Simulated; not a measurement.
A made-up structure of C2H4BN, closed shell:

```
atom    x (Å)    y (Å)    z (Å)
  C1   0.3381  -0.2485   0.2997
  N2  -0.1619   0.9520  -0.3049
  B3   1.3251  -1.0046   1.1804
  C4   0.0601  -1.4851   0.3324
  H5  -0.9823   0.7641  -0.8811
  H6  -0.3918   1.6125   0.4376
  H7   0.5834   1.3608  -0.8686
  H8  -0.7495  -2.0130  -0.1677
```

It is relaxed with PBE-D4/def2-SVP and then PBE0-D4/def2-TZVP. Atoms count as bonded within 1.22 times the sum of their covalent radii (H–H: 0.88 Å). The end point is not checked to be a true minimum.

Task: Does its bonding change? (A judgement: the text doesn't fix the answer.)

Result: Computed: No: no bond forms or breaks.

Where it ends: The first stage lowers the energy by 0.34 eV in 8 steps. It ends as C₂H₄BN ([NH3][C]1[B][CH]1):
```
8
angstrom
C 0.3023 -0.2601 0.2756
N -0.1622 1.0178 -0.3178
B 1.2705 -1.0185 1.1438
C 0.0123 -1.5266 0.3046
H -0.9869 0.9297 -0.9152
H -0.3634 1.6735 0.4449
H 0.6092 1.4210 -0.8605
H -0.6608 -2.2985 -0.0476
```

Labels in which every atom is bracketed show which atoms are joined, not bond orders.

For scale, one of the runs: PBE0-D4/def2-TZVP relaxation, 148 basis functions, launched by `dft run in.yaml --threads 2 --pin off --events-out ev --progress --plain --max-ram 4352MiB`. The run took about 52 s on 2 CPU threads of an Intel Xeon (shared host).
